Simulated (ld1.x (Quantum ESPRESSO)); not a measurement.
# Building the PAW potential for La (LDA (PZ), scalar-relativistic).

Input for ld1.x (Quantum ESPRESSO) 7.5:

```
&input
   title='La', zed=57., rel=1, dft='PZ', iswitch=3,
   config='[Xe] 4f0 5d1 6s2 6p0',
   nld=4, rlderiv=4.20, eminld=-5.0, emaxld=5.0, deld=0.02
 /
 &inputp
   pseudotype=3, lpaw=.true., tm=.true., lloc=-1, rcloc=3.50,
   nlcc=.true., new_core_ps=.true.,
   which_augfun='BESSEL', rmatch_augfun=1.05,
   file_pseudopw='La.UPF', file_wfcaegen='ae.wfc', file_wfcncgen='nc.wfc', file_beta='beta', file_chi='chi', file_wfcusgen='us.wfc'
 /
8
5S  1  0   2.00   0.00  2.15  3.00  0.0
6S  2  0   2.00   0.00  2.15  3.00  0.0
5P  2  1   6.00   0.00  3.15  3.85  0.0
6P  3  1   0.00   0.00  3.15  3.85  0.0
5D  3  2   1.00   0.00  2.55  2.85  0.0
5D  3  2   0.00   4.35  2.55  2.85  0.0
4F  4  3   0.00   0.00  1.25  1.40  0.0
4F  4  3   0.00   1.35  1.25  1.40  0.0
 &test
   configts(1)='4f0 5s2 5p6 5d1 6s2 6p0'
 /
```

Command:

```bash
ld1.x < La.in > La.out
```

Output (shortened: banner, matrices, multipoles, cross overlaps and the repeated all-electron block are left out):

```
Program LD1 v.7.5
     --------------------------- All-electron run ----------------------------

     La
     scalar relativistic calculation

     atomic number is 57.00
     dft =PZ   lsd =0 sic =0 latt =0  beta=0.20 tr2=1.0E-14
     Exchange-correlation= PZ
                           (   1   1   0   0   0   0   0)
     mesh =1253 r(mesh) = 100.17801 a.u. xmin = -7.00 dx = 0.01250
     1 Ry =  13.60569312 eV, c = 137.03599908

     n l     nl                  e(Ry)          e(Ha)          e(eV)
     1 0     1S 1( 2.00)     -2845.2943     -1422.6471    -38712.2008
     2 0     2S 1( 2.00)      -453.0236      -226.5118     -6163.7000
     2 1     2P 1( 6.00)      -406.2322      -203.1161     -5527.0703
     3 0     3S 1( 2.00)       -96.8634       -48.4317     -1317.8937
     3 1     3P 1( 6.00)       -81.9204       -40.9602     -1114.5834
     4 0     4S 1( 2.00)       -19.5345        -9.7672      -265.7800
     4 1     4P 1( 6.00)       -14.6706        -7.3353      -199.6037
     3 2     3D 1(10.00)       -60.3934       -30.1967      -821.6941
     5 0     5S 1( 2.00)        -2.8712        -1.4356       -39.0652
     5 1     5P 1( 6.00)        -1.6519        -0.8259       -22.4750
     4 2     4D 1(10.00)        -7.6311        -3.8156      -103.8271
     4 3     4F 1( 0.00)        -0.3367        -0.1684        -4.5814
     5 2     5D 1( 1.00)        -0.2358        -0.1179        -3.2079
     6 0     6S 1( 2.00)        -0.2806        -0.1403        -3.8178
     6 1     6P 1( 0.00)        -0.1039        -0.0520        -1.4142

     final scf error:  8.0E-15 reached in  32 iterations

     Etot =  -16973.747311 Ry,   -8486.873655 Ha, -230939.597059 eV

     Ekin =   17950.603332 Ry,    8975.301666 Ha,  244230.400314 eV
     Encl =  -41090.203339 Ry,  -20545.101669 Ha, -559060.696987 eV
     Eh   =    6559.137258 Ry,    3279.568629 Ha,   89241.608680 eV
     Exc  =    -393.284562 Ry,    -196.642281 Ha,   -5350.909066 eV

     normalization and overlap integrals

     s(1S/1S) =  1.000000  <r> =   0.0251  <r2> =    0.0009  r(max) =   0.0161
     s(2S/2S) =  1.000000  <r> =   0.1075  <r2> =    0.0136  r(max) =   0.0914
     s(2P/2P) =  1.000000  <r> =   0.0943  <r2> =    0.0108  r(max) =   0.0729
     s(3S/3S) =  1.000000  <r> =   0.2856  <r2> =    0.0932  r(max) =   0.2610
     s(3P/3P) =  1.000000  <r> =   0.2835  <r2> =    0.0932  r(max) =   0.2546
     s(4S/4S) =  1.000000  <r> =   0.6546  <r2> =    0.4835  r(max) =   0.6108
     s(4P/4P) =  1.000000  <r> =   0.6936  <r2> =    0.5470  r(max) =   0.6341
     s(3D/3D) =  1.000000  <r> =   0.2601  <r2> =    0.0798  r(max) =   0.2111
     s(5S/5S) =  1.000000  <r> =   1.5538  <r2> =    2.7137  r(max) =   1.4112
     s(5P/5P) =  1.000000  <r> =   1.8041  <r2> =    3.6919  r(max) =   1.5792
     s(4D/4D) =  1.000000  <r> =   0.7681  <r2> =    0.6844  r(max) =   0.6750
     s(4F/4F) =  1.000000  <r> =   1.1766  <r2> =    1.8599  r(max) =   0.7460
     s(5D/5D) =  1.000000  <r> =   2.9968  <r2> =   10.8087  r(max) =   2.2411
     s(6S/6S) =  1.000000  <r> =   4.3731  <r2> =   21.6371  r(max) =   3.7414
     s(6P/6P) =  1.000000  <r> =   5.8884  <r2> =   39.5939  r(max) =   4.9256

     ------------------------ End of All-electron run ------------------------

     --------------------- Generating PAW atomic setup --------------------

      Generating local potential from pseudized AE potential:
      Matching radius rcloc =   3.5000

      Local pseudo, rcloc= 3.515 Estimated cut-off energy=     1.98 Ry

      Computing core charge for nlcc:

       r > 1.14 : true rho core
      Core charge pseudized with two Bessel functions
      Integrated core pseudo-charge :  21.01
      Wfc-us  5S rcutus= 3.025  Estimated cut-off energy=     6.35 Ry
      Wfc-us  6S rcutus= 3.025  Estimated cut-off energy=    12.96 Ry
      Wfc-us  5P rcutus= 3.884  Estimated cut-off energy=     5.99 Ry
      Wfc-us  6P rcutus= 3.884  Estimated cut-off energy=     4.66 Ry
      Wfc-us  5D rcutus= 2.878  Estimated cut-off energy=    13.75 Ry
      Wfc-us  5D rcutus= 2.878  Estimated cut-off energy=    14.75 Ry
      Wfc-us  4F rcutus= 1.394  Estimated cut-off energy=    80.80 Ry
      Wfc-us  4F rcutus= 1.394  Estimated cut-off energy=   105.26 Ry

     Required augmentation: BESSEL   radius:    1.050000
     Suggested rho cutoff for augmentation: 137.96 Ry

     Estimated PAW energy = -444.938369 Ryd

     ------------------- End of pseudopotential generation -------------------

     Computing logarithmic derivative in   4.21318

       Warning: n=3, l=1 expected 1 nodes, found 0
       Setting wfc to zero for this iteration
       (This warning will only be printed once per wavefunction)

       Zero norm: self consistency problem; state:  6 (l=  1, j=0.0)
     Computing logarithmic derivative in   4.21318
     Computing the partial wave expansion
     R is outside the sphere for l=    0 j= 0.00
     R is outside the sphere for l=    0 j= 0.00
     R is outside the sphere for l=    1 j= 0.00
     R is outside the sphere for l=    1 j= 0.00
     R is outside the sphere for l=    2 j= 0.00
     R is outside the sphere for l=    2 j= 0.00
     R is outside the sphere for l=    3 j= 0.00
     R is outside the sphere for l=    3 j= 0.00

     ---------------------- Testing the pseudopotential ----------------------

     La
     scalar relativistic calculation

     atomic number is 57.00   valence charge is 11.00
     dft = SLA  PZ   NOGX NOGC   lsd =0 sic =0 latt =0  beta=0.20 tr2=1.0E-14
     mesh =1253 r(mesh) = 100.17801 xmin = -7.00 dx = 0.01250

     n l     nl             e AE (Ry)        e PS (Ry)    De AE-PS (Ry)
     4 3     4F   1( 0.00)       -0.33673       -0.33674        0.00001
     1 0     5S   1( 2.00)       -2.87124       -2.87125        0.00001
     2 1     5P   1( 6.00)       -1.65189       -1.65196        0.00008
     3 2     5D   1( 1.00)       -0.23578       -0.23578        0.00001
     2 0     6S   1( 2.00)       -0.28060       -0.28059       -0.00001
     3 1     6P   1( 0.00)       -0.10394       -0.10394        0.00000

     eps = 4.5E-15  iter = 10

     Etot =  -16973.747311 Ry,   -8486.873655 Ha, -230939.597059 eV
     Etotps =  -444.938352 Ry,    -222.469176 Ha,   -6053.694681 eV

     Ekin =     109.221869 Ry,      54.610934 Ha,    1486.039231 eV
     Encl =    -210.236887 Ry,    -105.118443 Ha,   -2860.418561 eV
     Ehrt =      49.361206 Ry,      24.680603 Ha,     671.593417 eV
     Ecxc =    -393.284540 Ry,    -196.642270 Ha,   -5350.908767 eV
     (Ecc =     -56.040068 Ry,     -28.020034 Ha,    -762.463970 eV)

     ---------------------- End of pseudopotential test ----------------------
```

Generation and configuration tests took about 1.5 s on one core of a shared server CPU.
